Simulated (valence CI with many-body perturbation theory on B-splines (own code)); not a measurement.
## Ra24+: calculated level list

Method: configuration interaction combined with many-body perturbation theory (CI+MBPT): four valence electrons over a frozen Dirac-Fock core [Kr] 4d10 4f14, radial functions for each j: 9 s, 9 p, 8 d, 6 f, 3 g, 1 h, with the one-electron correlation potential Σ1 (screened to all orders), the two-electron term Σ2, the three-electron term Σ3, Breit, model QED; selected single and double excitations, second order for the rest, scaled by the run's own slope (own B-spline code, finite nucleus).

No measured spectrum was set against this ion. As an estimate, levels hold to about 250 cm⁻¹ or 0.2 % of their energy and the worst to 1 %, as in measured heavy ions of charge 2 to 7. The list stops below the first excitations out of the core.

Levels 1 to 7 of 7, with energies above the lowest level, (5s^2 5p1/2^2) J=0. "Leading %" is the weight of the configuration and term that name the level; weights of strongly mixed levels are sums over their largest components and can fall short, so below about 35 % the name and the second component can differ from the true leading terms, or belong to a minority configuration. In the jj column 3d3/2^4 stands for four electrons in 3d with j = 3/2. Lifetimes count E1, E2, E3, M1 and M2 decay at the calculated energies, and are blank where another channel may lead or the interval is too uncertain; long ones can be off by a factor of two.

| No. | Configuration | Term | J | E (cm⁻¹) | Leading % | Leading jj | Lifetime | g |
| --- | --- | --- | --- | --- | --- | --- | --- | --- |
| 1 | 5s²5p² | ³P | 0 | 0 | 70 | 5s^2 5p1/2^2 (99 %) |  |  |
| 2 | 5s²5p² | ³P | 1 | 384450 | 99 | 5s^2 5p1/2 5p3/2 (99 %) | 1.44 μs | 1.499 |
| 3 | 5s²5p² | ¹D | 2 | 403550 | 63 | 5s^2 5p1/2 5p3/2 (99 %) | 17.7 μs | 1.181 |
| 4 | 5s²5p² | ³P | 2 | 803060 | 63 | 5s^2 5p3/2^2 (99 %) | 751 ns | 1.316 |
| 5 | 5s²5p² | ¹S | 0 | 844710 | 70 | 5s^2 5p3/2^2 (99 %) | 584 ns |  |
| 6 | 5s5p³ | ³P° | 2 | 848170 | 45 | 5s 5p1/2^2 5p3/2 (96 %) | 79.1 ps | 1.574 |
| 7 | 5s5p³ | ³D° | 1 | 910880 | 37 | 5s 5p1/2^2 5p3/2 (94 %) | 5.42 ps | 1.069 |

The ionisation energy to 5s²5p ²P°1/2 of the next ion comes out as 720.64 eV (NIST: 740 ± 40 eV (theoretical)). All 7 levels together are meant to be complete up to 921660 cm⁻¹.

The run behind this needed 2.1 min of wall time on one thread of Arm Neoverse N1. The host was shared with other jobs.
